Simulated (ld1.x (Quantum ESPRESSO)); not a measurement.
## americium, TM: configuration errors across variants

- Element: Am (Z = 95)
- Generator: ld1.x (Quantum ESPRESSO) 7.5
- Type: norm-conserving Troullier–Martins (Kleinman–Bylander form)
- Functional: LDA (PZ)
- Relativity: fully relativistic
- Frozen core: [Xe] 4f14 5d10 5f7
- Valence charge: 10
- Reference configuration: 6s2 6p6 6d0 7s1 7p0 (charge +1)
- Partial waves: 6s (bound): rc 2.05 bohr; 6d (bound, empty): rc 3.30 bohr; 6p (bound): rc 1.55 bohr
- Local potential: the p channel
- Core correction: none

Open shells are filled in proportion to 2j + 1 (rel_dist='average').

Occupied shells without a wave of their own: 7s. They enter only through the test configuration that unscreens the potential.

All-electron excitation energies from the reference (eV): (1) 6s2 6p6 6d0 7s2 7p0 -6.664; (2) 6s2 6p6 6d0 7s0 7p0 12.153; (3) 6s2 6p6 6d0 7s1.5 7p0 -3.991; (4) 6s2 6p5 6d0 7s2 7p0 22.119; (5) 6s2 6p6 6d1 7s0 7p0 2.388; (6) 6s2 6p6 6d1 7s1 7p0 -3.940; (7) 6s2 6p6 6d0.5 7s1.5 7p0 -5.310.

For the base: The 7s level has no wave, so the channel is fitted at the deeper level alone: the likely source of the large errors.

On the changes marked as counting shells twice: ld1.x takes every shell without a wave as core, so the model core holds the marked electrons as well and exchange and correlation see them twice. This cancels in the reference configuration, but the file is broken for other ones, and its errors say nothing about a proper core correction.

5 further variants failed, have other tests or another functional or relativity, and are left out.

The file “base” misses its own reference levels by 7.8 eV. The file “wave 6d (bound): rc 3.30 bohr becomes 6d (bound): rc 4.88 bohr” misses its own reference levels by 7.8 eV. The file “core correction a·sin(br)/r model core inside 1.88 bohr (7s counted twice)” misses its own reference levels by 7.8 eV. The file “wave 6s (bound): rc 2.05 bohr becomes 6s (bound): rc 2.80 bohr” misses its own reference levels by 7.8 eV. The file “local potential the d channel” misses its own reference levels by 1.2 eV. The file “wave 6d (bound): rc 3.30 bohr becomes 6d (bound): rc 4.16 bohr” misses its own reference levels by 7.8 eV.

Errors AE − PS in meV (a dash: test not solved or not reliable):

| change | (1) | (2) | (3) | (4) | (5) | (6) | (7) | bound ghosts |
| --- | --- | --- | --- | --- | --- | --- | --- | --- |
| base | +252 | -427 | +148 | +903 | -325 | -43 | +100 | not determined |
| wave 6d (bound): rc 3.30 bohr becomes 6d (bound): rc 4.88 bohr | +252 | -427 | +148 | +903 | -308 | -19 | +111 | not determined |
| core correction a·sin(br)/r model core inside 1.88 bohr (7s counted twice) | +122 | -682 | +111 | +798 | -346 | -142 | -12 | not determined |
| wave 6s (bound): rc 2.05 bohr becomes 6s (bound): rc 2.80 bohr | +818 | -1467 | +477 | +1927 | -1066 | -28 | +389 | not determined |
| local potential the d channel | +904 | -1668 | +528 | +1479 | -1204 | -34 | +429 | none |
| wave 6d (bound): rc 3.30 bohr becomes 6d (bound): rc 4.16 bohr | +252 | -427 | +148 | +903 | -320 | -38 | +102 | not determined |

Question: Give the same row for: wave 6p (bound): rc 1.55 bohr becomes 6p (bound): rc 1.02 bohr.

Answer: +260, -482, +155, +2869, -343, -42, +104; bound ghosts: not determined.

Time and hardware: 7 timed runs behind this took 2.7 to 2.9 s of wall time each (median 2.7 s), on one thread (processor not recorded).
